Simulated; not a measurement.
Q: These are the eigenvalues of the occupied orbitals of an atom or ion with whole-number occupations (Ry). Method: Dirac Kohn-Sham, PBE, spin-unpolarised, spherical densities, finite nucleus; Fermi nuclear charge, rms radius of each element as measured or else 0.836 A^(1/3) + 0.57 fm; computed with a radial shooting solver on a logarithmic mesh with Libxc functionals.

orbital  eigenvalue
1s1/2     -11263.75
2s1/2     -2200.406
2p1/2     -2134.440
2p3/2     -1632.439
3s1/2     -574.5816
3p1/2     -543.3851
3p3/2     -424.3617
3d3/2     -375.3760
3d5/2     -353.0677
4s1/2     -155.5298
4p1/2     -140.7802
4p3/2     -108.0445
4d3/2     -84.85232
4d5/2     -79.14821
4f5/2     -48.59070
4f7/2     -46.97851
5s1/2     -36.33561
5p1/2     -30.10590
5p3/2     -21.41374
5d3/2     -12.31288
5d5/2     -11.04053
6s1/2      -5.14744
6p1/2      -3.24779
6p3/2      -1.90054
5f5/2      -0.95028
5f7/2      -0.75557
7s1/2      -0.38078
6d3/2      -0.12779
6d5/2      -0.08201

Which element is it, and in what charge state? The configuration may be excited. Open shells, if any, are shared by 2j + 1.

A: Z = 103, lawrencium, charge 0: Lr in [Rn] 5f14 6d1 7s2. The list shows which subshells hold electrons but not how many an open one holds; the 1s level, -5631.9 hartree, gives Z - s = 106.1 by -(Z - s)^2/2, which with screening and relativity narrows Z to a few neighbours, and the depths of the outer levels then fix element, charge and occupations together.

Cost: the run behind this took 0.25 s of wall time on one thread (processor not recorded).
